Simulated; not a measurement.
Fm3+, 97 electrons, occupied as [Rn] 5f10 7p1 (not the ground configuration). Calculated with a radial shooting solver on a logarithmic mesh with Libxc functionals: scalar-relativistic Kohn-Sham, PBEsol, spin-polarised, spherical densities, point nucleus; open shells are filled with parallel spins first (spin-orbit coupling, left out, can overturn this in heavy ions).

Normalised radial functions P(r) = r R(r), r in bohr:

```
   r/bohr * 6p down, o 5f down (the largest magnitude, 1.06, reaches the edge; | marks zero, & curves that meet)
0.0005901                             &
0.0006925                             &
0.0008062                             &
0.0009461                             &
  0.00111                             &
 0.001303                             &
 0.001529                             &
  0.00178                             &
 0.002089                             &
 0.002451                             &
 0.002876                             &
 0.003376                             o*
 0.003961                             o*
 0.004611                             o*
 0.005412                             o*
 0.006351                             o*
 0.007453                             o *
 0.008746                             o *
  0.01018                             o *
  0.01195                             o  *
  0.01402                             o  *
  0.01645                             o   *
  0.01931                             o   *
  0.02248                             o    *
  0.02638                             o    *
  0.03096                             o   *
  0.03633                             o   *
  0.04263                             |o *
  0.04963                             |&
  0.05824                            *| o
  0.06834                         *   |  o
   0.0802                        *    |   o
  0.09412                       *     |     o
   0.1104                       *     |       o
   0.1286                         *   |         o
   0.1509                             *           o
   0.1771                             |   *         o
   0.2078                             |       *     o
   0.2439                             |        *   o
   0.2839                             |      *  o
   0.3331                             |*  o
   0.3909                       *  o  |
   0.4588                  &          |
   0.5384           o    *            |
   0.6268      o            *         |
   0.7355  o                        * |
   0.8631  o                          |       *
    1.013    o                        |                *
    1.189        o                    |                      *
    1.384            o                |                        *
    1.624                o            |                     *
    1.906                    o        |                 *
    2.236                       o     |           *
    2.624                          o  |      *
     3.08                           o |   *
    3.585                            o| *
    4.207                             o*
    4.937                             &
    5.794                             &
    6.799                             &
    7.915                             &
    9.289                             &
     10.9                             &
```

6p down: eigenvalue -58.662 eV, 4 radial nodes at r = 0.0532, 0.151, 0.342, 0.757 bohr, <r> = 1.52 bohr, 90 % of the charge inside 2.17 bohr. 5f down: eigenvalue -41.927 eV, 1 radial node at r = 0.369 bohr, <r> = 1.03 bohr, 90 % of the charge inside 1.62 bohr.

Cost: the calculation behind this needed 0.35 s of wall time on one thread (processor not recorded).
